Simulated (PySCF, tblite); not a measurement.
Isomers of C5H10P2S. Method: GFN2-xTB as coded in tblite; computed harmonic values from a numerical Hessian at the method's own geometry, unscaled. The method is semi-empirical: single wavenumbers can be off by several per cent or more. Modes of hydrogen on phosphorus can be 10 to 20 % off. One conformer each.

Electronic energies: PBE0/pcSseg-1 single points on the GFN2-xTB geometries (PySCF, gas phase).

```json
{"SMILES": "CC[P@@H](=S)C#CPC", "electronic energy, lowest = 0 (kcal/mol)": "41.7"}
{"SMILES": "C=C[P@@H](=S)/C=C/PC", "electronic energy, lowest = 0 (kcal/mol)": "35.4"}
{"SMILES": "CC#C[P@H](=S)P(C)C", "electronic energy, lowest = 0 (kcal/mol)": "36.0"}
{"SMILES": "CC1=CC[P@](P)(=S)C1", "electronic energy, lowest = 0 (kcal/mol)": "0.0"}
```

Task: How do GFN2-xTB zero-point energies change the relative energies?

Result: 
```
              SMILES  ZPE (kcal/mol)  of it from modes above 1550 cm⁻¹  electronic (kcal/mol)  with ZPE, lowest = 0 (kcal/mol)  lowest mode (cm⁻¹)  rings
 CC1=CC[P@](P)(=S)C1            83.9                              43.2                    0.0                              0.0                  33      1
C=C[P@@H](=S)/C=C/PC            81.6                              45.6                   35.4                             33.1                  18      0
  CC#C[P@H](=S)P(C)C            82.7                              44.9                   36.0                             34.7                  13      0
   CC[P@@H](=S)C#CPC            82.5                              43.8                   41.7                             40.4                  15      0
```

The zero-point energies span 2.3 kcal/mol, from `C=C[P@@H](=S)/C=C/PC` to `CC1=CC[P@](P)(=S)C1`. The order is unchanged.

Task: And how do the electronic energies of GFN2-xTB itself compare?

Result: `CC1=CC[P@](P)(=S)C1` 0.0; `C=C[P@@H](=S)/C=C/PC` 46.5; `CC#C[P@H](=S)P(C)C` 35.5; `CC[P@@H](=S)C#CPC` 44.5 kcal/mol, lowest = 0. Against the energies above, taken from the same isomer `CC1=CC[P@](P)(=S)C1`, the largest difference is 11.1 kcal/mol.

Cost: 4 of the runs behind this (PBE0/pcSseg-1 NMR shielding; inputs of 18 atoms) took 44 s to 1.7 min of wall time each, on one thread (processor not recorded).
